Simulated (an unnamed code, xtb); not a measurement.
## C4H7NSSi: 7 structures ranked

7 gas-phase structures of C4H7NSSi, from a drawn sample of its isomers (lower ones may exist). Each was relaxed with GFN2-xTB:

A. `N[Si@@H]1C=CC=C1S`, a singlet
B. `NC1=C[Si@@H](S)C=C1`, a singlet
C. `NC1=CC=C(S)[SiH2]1`, a singlet
D. `NC1=C[SiH2]C(S)=C1`, a singlet
E. `NC1=CC=C[Si@@H]1S`, a singlet
F. `NC1=C(S)[SiH2]C=C1`, a singlet
G. `N[Si]1(S)C=CC=C1`, a singlet

Question: Estimate their order in r2SCAN-D4/def2-SVP energy at these geometries, lowest first.

Answer: Calculated order at r2SCAN-D4/def2-SVP: G (0.0), B (11.0), E (13.9), A (23.5), D (33.2), F (35.6), C (40.0) kcal/mol.

Energies above the lowest of each column, in kcal/mol; the last columns are at B3LYP/def2-SVP geometries and were run for some of them only (a dash: not run or not comparable):

| structure | GFN2-xTB | HF/STO-3G | r2SCAN-D4/def2-SVP | B3LYP/def2-SVP | CCSD(T)/def2-SVP + ΔMP2/def2-TZVPP |
| --- | --- | --- | --- | --- | --- |
| G | 0.0 | 0.0 | 0.0 | 0.0 | 0.0 |
| B | 1.6 | 13.7 | 11.0 | 12.3 | 19.5 |
| E | 3.2 | 15.7 | 13.9 | 15.1 | 24.2 |
| A | 11.0 | 15.6 | 23.5 | 21.5 | 23.9 |
| D | 14.3 | 26.5 | 33.2 | – | – |
| F | 16.4 | 29.4 | 35.6 | – | – |
| C | 18.1 | 29.4 | 40.0 | – | – |

Every level run on G puts it lowest or level with the lowest. CCSD(T)/def2-SVP + ΔMP2/def2-TZVPP orders those it was run on as G (0.0), B (19.5), A (23.9), E (24.2) kcal/mol. Less than 1 kcal/mol parts A and E, so the order within that pair means little. Flexible structures stand in one conformer each, not always the lowest. Frequencies (GFN2-xTB) were run for A, B, E, G alone. The ΔMP2 step shifts differences by up to 5.3 kcal/mol, which makes them less sure. ΔMP2 is the change of the MP2 energy from the smaller to the larger basis.

Over these structures GFN2-xTB departs from r2SCAN-D4/def2-SVP by 5.8 kcal/mol on average once a common shift is removed. The r2SCAN-D4/def2-SVP energy: about 11 s on a shared host (unnamed code).

Hardware used for the timed runs behind this: 2 threads of Intel Xeon at 2.5 GHz (Skylake/Cascade Lake). The machines were shared, and the unnamed code was a development build.
